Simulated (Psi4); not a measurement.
The Psi4 input:
```
memory 2 GB

molecule {
0 1
  Se   -0.02484645    0.62823002    0.79254171
  Cl    1.65111940    1.16902752   -0.43099318
  Ge   -0.76358610   -1.14490222   -0.53615848
  H     0.30061969   -2.19657661   -0.65877232
  H    -1.97914610   -1.73346884    0.11229455
  H    -1.11096897   -0.66637198   -1.91598495
}

set basis sto-3g

energy('scf')
print_variables()
```

Question: Give the total energy at the level Psi4 with HF/STO-3G.

Answer: -4881.692808 Ha

Question: Give the number of basis functions at the level HF/STO-3G.

Answer: 48
